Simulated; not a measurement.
A set of 12 reactions (ligand exchange), with CCSD(T)/CBS values in kJ/mol:

```
                                                                                           reaction      ΔE
          `[SiH3][As]1C[SiH2]1` + `[AlH2][NH][SiH3]` → `[AlH2][N]([SiH3])[SiH3]` + `C1[SiH2][AsH]1`   -12.1
              `C=C[SiH2]N[SiH3]` + `O[Si](O)(F)O[SiH3]` → `O[Si](F)(O[SiH3])O[SiH3]` + `C=C[SiH2]N`   -46.2
                                         `BN[SiH2]F` + `C[NH][GeH3]` → `C[N]([GeH3])[SiH2]F` + `BN`   -26.8
                                                    `[OH][SnH2][Cl]` + HBr → `[Cl][SnH2][Br]` + H₂O   -83.5
                                      `CN[BH][AlH2]` + `NC#C[SiH3]` → `[AlH2][NH]C#C[SiH3]` + `BNC`  -144.8
                 `C[SiH2][Te][SiH3]` + `F[SiH2]N[SiH3]` → `F[SiH2]N([SiH3])[SiH3]` + `C[SiH2][TeH]`    12.1
`C[SiH2][Te][SiH3]` + `[SH][Ti]([Cl])([Cl])[Cl]` → `C[SiH2][S][Ti]([Cl])([Cl])[Cl]` + `[SiH3][TeH]`   -14.2
                                     `C[SiH2]B[SiH3]` + `[NH2][AlH2]` → `C[SiH2]B[NH][AlH2]` + SiH₄  -131.1
                                          `[F][Ga]([F])[SH]` + `C[SeH]` → `C[Se][Ga]([F])[F]` + H₂S   -17.5
                                     `OB[CH2][AlH2]` + `[OH][SnH3]` → `OB[O][SnH3]` + `[CH3][AlH2]`  -125.0
                                              `[OH][AlH][S]BF` + H₂Se → `FB[SeH]` + `[OH][AlH][SH]`    20.3
                                           `OB[CH2][AlH2]` + `C/C=C/N` → `C/C=C\[NH][AlH2]` + `CBO`   -87.9
```

Computed with an electronic-structure code on PBE0-D4/def2-TZVP structures; ΔE is electronic, products minus reactants. CBS: MP2 limit from def2 TZ/QZ plus the TZ coupled-cluster correction, frozen cores. This one scheme is used for every species. Double bonds are as drawn, so ΔE can hold a change between cis and trans. DFT in def2-TZVPP. B3LYP here is the variant with VWN-RPA as its local correlation; programs differ in this. def2 core potentials past Kr. For As, Br, Ga, Ge, Se, Sn, Te, Ti outer-core shells are correlated without core-valence functions, which leaves a few kJ/mol of doubt a bond. Scalar relativity is left out up to krypton. Each species was taken in one conformer, which may not be the lowest. Close contacts that the SMILES don't draw, and that count in the energies: F···Al 2.04 Å in `[OH][AlH][S]BF`.

Q: Give the mean, mean absolute and largest difference (level minus CCSD(T)/CBS, kJ/mol) for: PBE-D4, r2SCAN-D4, ωB97X-V, B2PLYP, PBE0, B3LYP, HF/def2-TZVPP, SCS-MP2/def2-TZVPP, CCSD/def2-TZVPP, CCSD(T)/def2-TZVPP, HF/def2-QZVPP, SCS-MP2/def2-QZVPP, MP2/CBS(def2), CCSD/CBS(def2). (An estimate is asked.)

A: the program gave:
```tsv
level	mean	mean absolute	largest
PBE-D4	5.4	6.5	14.9
r2SCAN-D4	1.5	1.7	4.6
ωB97X-V	1.2	2.0	6.5
B2PLYP	-0.9	3.1	7.0
PBE0	5.1	6.1	12.2
B3LYP	0.4	3.3	-10.8
HF/def2-TZVPP	-4.6	8.8	-16.8
SCS-MP2/def2-TZVPP	-2.2	4.0	-9.2
CCSD/def2-TZVPP	-1.0	2.9	-6.6
CCSD(T)/def2-TZVPP	-0.6	2.5	8.2
HF/def2-QZVPP	-5.0	9.2	-15.2
SCS-MP2/def2-QZVPP	-1.9	3.0	-8.9
MP2/CBS(def2)	-1.0	3.2	-9.8
CCSD/CBS(def2)	-0.4	1.6	-3.1
```

The largest T1 diagnostic in the set is 0.026, for `[SH][Ti]([Cl])([Cl])[Cl]` (customary mark 0.02).

CCSD(T)/CBS is a level of theory with its own doubt, and the functionals carry their triple-zeta basis error, so these figures describe this set and don't rank the functionals.

Wall times of runs on species here (2 to 14 atoms): PBE-D4/def2-TZVPP single point (46 runs), 0.2 to 7 s each on 2 to 4 threads, plus one NVIDIA H100 GPU for 3 of the runs; r2SCAN-D4/def2-TZVPP single point (46 runs), 0.45 to 16 s each on 2 to 4 threads, plus one NVIDIA H100 GPU for 3 of the runs; wB97X-V/def2-TZVPP single point (46 runs), 0.45 to 18 s each on 2 to 4 threads, plus one NVIDIA H100 GPU for 3 of the runs; PBE0-D4/def2-TZVP relaxation (46 runs), 0.6 s to 6.1 min each on 2 to 4 threads, plus one NVIDIA H100 GPU for 4 of the runs; MP2/def2-QZVPP single point (36 runs), 4.6 to 51 s each on 2 to 4 threads, plus one NVIDIA H100 GPU for 3 of the runs; PBE0-D4/def2-TZVP vibrational analysis (41 runs), 0.8 s to 5.3 min each on 2 to 4 threads, plus one NVIDIA H100 GPU for 3 of the runs. They ran on various AMD EPYC, Arm Neoverse and Intel Xeon processors (where recorded). Some hosts and some GPUs were shared with other jobs. The program was a development build.
